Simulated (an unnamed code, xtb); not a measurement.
One start, two levels: Cu2Br2, start arrangement: trans-bent.

```xyz
4

Cu    -0.4079    -0.8647    -0.9101
Cu     0.4079     0.8647     0.9101
Br    -0.6816    -3.3029    -0.2984
Br     0.6816     3.3029     0.2984
```
Charge 0, spin multiplicity 1.

With GFN2-xTB in xtb the first stationary point (minimum) lies 49.1 kcal/mol below the start; the atoms rearrange to a network that is planar, 4 bonds (2 Br with 2 neighbours, 2 Cu with 2 neighbours); point group D2h.

Problem. What does B3LYP (VWN5)-D3(BJ)/def2-TZVP, restricted (unnamed code) give from the same start?

Solution. The same connectivity: the first stationary point (minimum) lies 54.3 kcal/mol below the start; the atoms rearrange to a network that is planar, 4 bonds (2 Br with 2 neighbours, 2 Cu with 2 neighbours); point group D2h.
Distances (Å): Cu1–Br3 2.409, Cu1–Br4 2.409, Cu2–Br3 2.409, Cu2–Br4 2.409; angles (°): Br3–Cu1–Br4 118.6, Br3–Cu2–Br4 118.6, Cu1–Br3–Cu2 61.4, Cu1–Br4–Cu2 61.4.  Bonds are judged by distance (1.2 times the sum of covalent radii, 1.32 for bridging hydrogen, 1.5 where pieces are held stiffly; atoms across a flat four-ring of two O, N, S or halogen bridges, and doubly bridged s-block atoms, are not joined).
